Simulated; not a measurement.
Results of a calculation; reference values are marked as such.
Charge is removed step by step from the 6p3/2 level of Rn, starting from [Hg] 6p(1/2: 2, 3/2: 4). Code: a radial shooting solver on a logarithmic mesh with Libxc functionals. Model: Dirac Kohn-Sham, PBEsol, spin-unpolarised, spherical densities, point nucleus.

| removed (e) | E - E(0) (eV) | eigenvalue (eV) | E minus straight line (eV) |
|---|---|---|---|
| 0 | 0.000 | -6.805 | 0.000 |
| 0.125 | 0.910 | -7.750 | -0.430 |
| 0.25 | 1.938 | -8.711 | -0.741 |
| 0.375 | 3.088 | -9.687 | -0.930 |
| 0.5 | 4.361 | -10.678 | -0.997 |
| 0.625 | 5.758 | -11.683 | -0.939 |
| 0.75 | 7.282 | -12.701 | -0.755 |
| 0.875 | 8.934 | -13.733 | -0.442 |
| 1 | 10.716 | -14.776 | 0.000 |

Removing the whole electron costs 10.716 eV by Delta-SCF, against 6.805 eV from minus the eigenvalue at the starting occupation. Slater's transition state (half an electron removed) gives 10.678 eV. Integrating minus the eigenvalue over the occupation (Janak's theorem) gives 10.716 eV. The mean slope of the eigenvalue, de/dn, is 7.97 eV per electron. Ionisation energy of Rn in the NIST Atomic Spectra Database: 10.749 eV (measured).

Beside tabulated values, note that spin-unpolarised runs miss the spin-polarisation part of the exchange energy of open shells.

Cost: 9 timed runs behind this took 0.14 to 0.16 s of wall time each (median 0.15 s), on one thread (processor not recorded).
